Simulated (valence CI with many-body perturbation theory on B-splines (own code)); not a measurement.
# Hs IV: electric-dipole lines

Level of theory: valence CI with perturbative core correlation (CI+MBPT): five valence electrons over a frozen Dirac-Fock core [Rn] 5f14, radial functions for each j: 7 s, 7 p, 8 d, 6 f, 4 g, 1 h, with the one-electron correlation potential Σ1 (screened to all orders), the two-electron term Σ2, the three-electron term Σ3, Breit, model QED; selected single and double excitations, second order for the rest, scaled by the run's own slope (own B-spline code, finite nucleus).

No measured levels were compared; by estimate terms of the open shell hold to 2 to 4 % of their energy, and close levels can change places; different configurations can be misplaced against each other by 1,000 to 8,000 cm⁻¹. Among the levels kept, up to 2500 cm⁻¹ of a level comes from second order outside the variational space, and about a tenth of that is noise between levels of different J, which matters for small intervals.

Lines 51 to 100 of 581 in falling wavelength, among levels below 15.507 eV, chosen from the strongest by gf and those to the six lowest levels. Wavelengths and rates use the calculated energies, so an error of 2000 cm⁻¹ moves a line at 1654 Å by 3.3 % and its rate by three times that or more. Electric multipoles are in the length gauge, E1 and E2 with the static RPA response of the core. Weak lines are less certain than strong ones. Lines between different terms over intervals too small for the method are left out, as are lines whose strength nearly cancels. Where a level lies close to another of its J and parity, the split of strength between their lines is uncertain. The highest levels of a list are the least certain.

Levels are named by their leading jj configuration (3d3/2^4 stands for four electrons in 3d with j = 3/2), which in mixed levels can hold well under half, so a name can repeat and another be missing. Letters in brackets count levels of one name in rising energy.

```tsv
λ vac (Å)	Upper	Lower	A (s⁻¹)	S (a.u.)
1654	(6d3/2^3 6d5/2 7p3/2) J=9/2	(6d3/2^2 6d5/2^3) J=9/2 [c]	2.09e+07	4.67e-01
1645	(6d3/2^3 6d5/2 7p1/2) J=7/2 [a]	(6d3/2^3 6d5/2 7s) J=9/2	5.33e+07	9.37e-01
1645	(6d3/2 6d5/2^2 7s 7p1/2) J=11/2	(6d3/2 6d5/2^3 7s) J=11/2 [a]	2.66e+07	7.02e-01
1642	(6d3/2 6d5/2^2 7s 7p1/2) J=9/2 [b]	(6d3/2 6d5/2^3 7s) J=11/2 [a]	3.88e+07	8.48e-01
1640	(6d3/2^3 6d5/2 7p1/2) J=1/2	(6d3/2^3 6d5/2 7s) J=3/2 [a]	2.77e+08	1.21e+00
1637	(6d3/2^2 6d5/2^2 7p1/2) J=11/2 [b]	(6d3/2^2 6d5/2^2 7s) J=11/2 [b]	8.10e+07	2.11e+00
1637	(6d3/2 6d5/2^3 7p1/2) J=7/2 [b]	(6d3/2^2 6d5/2^2 7s) J=7/2 [e]	2.37e+07	4.11e-01
1636	(6d3/2^2 6d5/2^2 7p1/2) J=13/2	(6d3/2^2 6d5/2^3) J=11/2	3.28e+07	9.91e-01
1630	(6d3/2^2 6d5/2^2 7p1/2) J=11/2 [b]	(6d3/2^2 6d5/2^2 7s) J=9/2 [d]	2.93e+07	7.51e-01
1628	(6d3/2^3 7s 7p1/2) J=5/2	(6d3/2^3 6d5/2^2) J=3/2 [a]	3.85e+07	4.92e-01
1627	(6d3/2^2 6d5/2 7s 7p1/2) J=5/2 [e]	(6d3/2 6d5/2^3 7s) J=7/2 [a]	5.89e+07	7.51e-01
1626	(6d3/2^2 6d5/2 7s 7p1/2) J=11/2	(6d3/2^2 6d5/2^3) J=9/2 [a]	9.20e+07	2.34e+00
1625	(6d3/2 6d5/2^3 7p1/2) J=7/2 [b]	(6d3/2 6d5/2^3 7s) J=7/2 [a]	3.59e+07	6.09e-01
1622	(6d3/2^2 6d5/2^2 7p1/2) J=9/2 [a]	(6d3/2^3 6d5/2^2) J=7/2 [b]	2.25e+07	4.75e-01
1621	(6d3/2^3 6d5/2 7p1/2) J=9/2	(6d3/2^3 6d5/2 7s) J=9/2	1.33e+08	2.78e+00
1615	(6d3/2^2 6d5/2^2 7p1/2) J=5/2 [c]	(6d3/2^3 6d5/2 7s) J=5/2 [b]	3.20e+07	3.99e-01
1612	(6d3/2^2 6d5/2 7s 7p1/2) J=3/2 [a]	(6d3/2^2 6d5/2^2 7s) J=5/2 [a]	4.55e+07	3.76e-01
1611	(6d3/2^3 6d5/2 7p1/2) J=3/2 [b]	(6d3/2^3 6d5/2^2) J=3/2 [a]	3.69e+07	3.05e-01
1607	(6d3/2^3 6d5/2 7p1/2) J=7/2 [a]	(6d3/2^3 6d5/2 7s) J=7/2 [a]	1.21e+08	1.98e+00
1606	(6d3/2^3 6d5/2 7p1/2) J=7/2 [b]	(6d3/2^3 6d5/2 7s) J=7/2 [b]	5.89e+07	9.64e-01
1603	(6d3/2^3 6d5/2 7p1/2) J=5/2 [a]	(6d3/2^3 6d5/2^2) J=5/2 [a]	8.47e+06	1.03e-01
1603	(6d3/2^2 6d5/2^2 7p1/2) J=11/2 [a]	(6d3/2^2 6d5/2^2 7s) J=11/2 [a]	7.26e+07	1.77e+00
1599	(6d3/2 6d5/2^3 7p1/2) J=5/2	(6d3/2^2 6d5/2^2 7s) J=7/2 [e]	4.82e+07	5.84e-01
1599	(6d3/2^2 6d5/2^2 7p1/2) J=13/2	(6d3/2^2 6d5/2^2 7s) J=13/2	1.58e+08	4.46e+00
1598	(6d3/2 6d5/2^3 7p1/2) J=7/2 [a]	(6d3/2^2 6d5/2^2 7s) J=9/2 [e]	2.34e+07	3.78e-01
1598	(6d3/2^2 6d5/2^2 7p1/2) J=9/2 [b]	(6d3/2^2 6d5/2^3) J=9/2 [a]	4.77e+07	9.61e-01
1596	(6d3/2^2 6d5/2^2 7p1/2) J=9/2 [c]	(6d3/2^2 6d5/2^2 7s) J=7/2 [c]	2.79e+07	5.59e-01
1595	(6d3/2^2 6d5/2^2 7p1/2) J=7/2 [d]	(6d3/2^2 6d5/2^2 7s) J=9/2 [c]	7.30e+07	1.17e+00
1591	(6d3/2^2 6d5/2^2 7p1/2) J=5/2 [b]	(6d3/2^3 6d5/2 7s) J=3/2 [b]	3.05e+07	3.63e-01
1589	(6d3/2^2 6d5/2^2 7p1/2) J=7/2 [b]	(6d3/2^2 6d5/2^2 7s) J=5/2 [b]	2.72e+07	4.31e-01
1588	(6d3/2^2 6d5/2^2 7p1/2) J=7/2 [a]	(6d3/2^2 6d5/2^2 7s) J=9/2 [a]	7.77e+07	1.23e+00
1588	(6d3/2^2 6d5/2 7s 7p1/2) J=9/2 [b]	(6d3/2^2 6d5/2^2 7s) J=9/2 [b]	2.13e+07	4.21e-01
1584	(6d3/2^3 6d5/2 7p1/2) J=5/2 [a]	(6d3/2^3 6d5/2 7s) J=5/2 [a]	1.37e+08	1.62e+00
1584	(6d3/2^3 6d5/2 7p1/2) J=9/2	(6d3/2^3 6d5/2 7s) J=7/2 [a]	5.23e+07	1.03e+00
1582	(6d3/2^3 6d5/2 7p1/2) J=3/2 [a]	(6d3/2^3 6d5/2 7s) J=3/2 [a]	1.27e+08	9.94e-01
1577	(6d3/2^2 6d5/2 7s 7p1/2) J=9/2 [b]	(6d3/2^2 6d5/2^2 7s) J=7/2 [a]	1.91e+07	3.70e-01
1562	(6d3/2 6d5/2^3 7p1/2) J=9/2 [b]	(6d3/2 6d5/2^3 7s) J=11/2 [a]	2.07e+07	3.90e-01
1557	(6d3/2^2 6d5/2 7s 7p1/2) J=9/2 [a]	(6d3/2^2 6d5/2^2 7s) J=9/2 [a]	1.94e+07	3.61e-01
1554	(6d3/2 6d5/2^3 7p1/2) J=9/2 [a]	(6d3/2^2 6d5/2^2 7s) J=7/2 [e]	2.58e+07	4.78e-01
1553	(6d3/2^2 6d5/2^2 7p1/2) J=5/2 [b]	(6d3/2^2 6d5/2^2 7s) J=5/2 [a]	9.37e+07	1.04e+00
1552	(6d3/2^2 6d5/2^2 7p1/2) J=9/2 [c]	(6d3/2^2 6d5/2^2 7s) J=9/2 [c]	9.72e+07	1.79e+00
1550	(6d3/2^3 6d5/2 7p1/2) J=5/2 [b]	(6d3/2^3 6d5/2^2) J=5/2 [b]	4.10e+07	4.52e-01
1549	(6d3/2^2 6d5/2^2 7p1/2) J=9/2 [b]	(6d3/2^2 6d5/2^2 7s) J=9/2 [b]	2.06e+07	3.79e-01
1546	(6d3/2^2 6d5/2^2 7p1/2) J=9/2 [a]	(6d3/2^2 6d5/2^2 7s) J=9/2 [a]	1.08e+08	1.98e+00
1544	(6d3/2^3 6d5/2 7p1/2) J=3/2 [b]	(6d3/2^3 6d5/2 7s) J=5/2 [a]	1.36e+08	9.89e-01
1543	(6d3/2 6d5/2^3 7p1/2) J=9/2 [a]	(6d3/2 6d5/2^3 7s) J=7/2 [a]	2.52e+07	4.57e-01
1543	(6d3/2 6d5/2^3 7p1/2) J=7/2 [c]	(6d3/2^2 6d5/2^2 7s) J=9/2 [f]	3.26e+07	4.72e-01
1541	(6d3/2^2 6d5/2^2 7p1/2) J=7/2 [e]	(6d3/2^2 6d5/2^2 7s) J=9/2 [c]	5.45e+07	7.87e-01
1540	(6d3/2^2 6d5/2^2 7p1/2) J=5/2 [e]	(6d3/2^2 6d5/2^2 7s) J=5/2 [c]	3.49e+07	3.78e-01
1539	(6d3/2^2 6d5/2^2 7p1/2) J=9/2 [b]	(6d3/2^2 6d5/2^2 7s) J=7/2 [a]	5.02e+07	9.04e-01
```

The calculation behind this took 15 min (wall time) on one thread of Intel Xeon at 2.3 GHz. The host was shared with other jobs, which can slow a run.
